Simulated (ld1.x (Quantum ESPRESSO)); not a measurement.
**Ge (Z = 32): PAW pseudisation with PBE, non-relativistic reference atom.**

| Quantity | Value |
| --- | --- |
| Element | Ge |
| Generator | ld1.x (Quantum ESPRESSO) 7.5 |
| Type | PAW |
| Functional | PBE |
| Relativity | non-relativistic |
| Frozen core | [Ar] 3d10 |
| Valence charge | 4 |
| Reference configuration | 4s2 4p1.5 (charge +0.5) |
| Partial waves | 4s (bound): rcut 1.20, rcutus 1.55 bohr; 4s channel at 4.2 Ry: rcut 1.20, rcutus 1.55 bohr; 4p (bound): rcut 1.30, rcutus 1.75 bohr; 4p channel at 1.7 Ry: rcut 1.30, rcutus 1.75 bohr; 4d channel at -0.05 Ry: rcut 1.60, rcutus 1.80 bohr |
| Local potential | all-electron potential smoothed inside 1.20 bohr (lloc = -1) |
| Core correction | a·sin(br)/r model core, default radius (ld1.x builds one for every PAW set, though the input has nlcc=.false.) |
| Augmentation charge | BESSEL, radius 1.25 bohr |

(1) Is a potential produced?

Answers

(1) No. ld1.x (Quantum ESPRESSO) 7.5 stopped with "new_paw_hamiltonian: negative rho": the spherical valence density built from the smooth waves and the augmentation charge turned negative at some radius.

The calculation behind this lasted 0.13 s of wall time on one thread (processor not recorded).
